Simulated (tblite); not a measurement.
Problem. Give a GFN2-xTB geometry of `C1C[SiH2]C[N]1` [radical]. (Doublet state.)

Solution. 
Z-matrix in Å and degrees, rows numbered from 1:
```
C 
C   1  1.5549
Si  2  1.9086  1  103.53
C   3  1.9604  2   89.73  1    -3.67
N   4  1.3817  3  101.14  2    29.74
H   1  1.1030  2  108.33  3    97.53
H   1  1.0919  2  111.55  3  -143.51
H   2  1.0899  1  109.18  3   118.61
H   2  1.0893  1  111.00  3  -123.87
H   3  1.4606  2  114.73  1   108.71
H   3  1.4639  2  115.03  1  -118.01
H   4  1.1013  3  103.91  2   -89.04
H   4  1.0870  3  116.47  2   150.27
```

The 2 C–Si bonds span 1.909 Å (C2–Si3, drawn single) to 1.960 Å (Si3–C4, drawn single), a spread of 0.051 Å. The C–N distances run from 1.382 Å (C4–N5, drawn single) to 1.420 Å (C1–N5, drawn single), a spread of 0.038 Å. Of the pairs four or more bonds apart, H6···H12 is among the closest relative to their van der Waals radii: 2.49 Å, 104 % of the sum of Bondi's values. The 5-membered ring C1–C2–Si3–C4–N5 has internal angles of 89.7° to 111.0° (sum 515°, against 540° for a flat polygon); it is puckered, 0.20 Å rms from its mean plane, widest ring torsion 53°.

Computed geometry: GFN2-xTB, gas phase. This method treats the open shell by occupation alone, without spin polarisation.

Point group: C1 (no symmetry element, even within 0.4 Å). Its GFN2-xTB frequencies are all real (lowest 84 cm⁻¹). Torsions: N5–C1–C2–Si3 -23°, C1–C2–Si3–C4 -4°, C2–Si3–C4–N5 30°, Si3–C4–N5–C1 -52°.

One conformer stands for the species.

Wall time of the runs with 13 atoms in the input: GFN2-xTB geometry optimisation, 0.22 s; GFN2-xTB harmonic vibrations run, 0.24 s. They ran on one thread of Intel Xeon 6975P-C. Each time covers all that its run computed. The hosts were shared with other jobs.
